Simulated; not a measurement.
CH₈GaNSi (`C[SiH](N)[GaH2]`), charge 0, multiplicity 1.

(1) Give a relaxed structure at PBE0-D4/def2-TZVP. (An estimate is asked.)

## Answers

(1) Computed: 
Z-matrix (Å, degrees):
```
C
Si 1 1.874
H 1 1.093 2 110.5
H 1 1.094 2 110.6 3 119.2
H 1 1.092 2 111.4 3 -120.7
N 2 1.731 1 108.5 3 -178.8
Ga 2 2.414 1 114.1 3 61.2
H 2 1.505 1 105.9 3 -56.1
H 6 1.009 2 119.8 1 57.2
H 6 1.007 2 119.2 1 -161.6
H 7 1.580 2 121.4 1 143.9
H 7 1.577 2 122.4 1 -37.3
```
This is one stationary point; other conformers may exist.

Wall times of runs on this molecule (12 atoms): PBE0-D4/def2-TZVP relaxation, 64 s; PBE0-D4/def2-TZVP vibrational analysis, 2.8 min. They ran on 4 threads of Arm Neoverse V1. The hosts were shared, and the program was a development build.
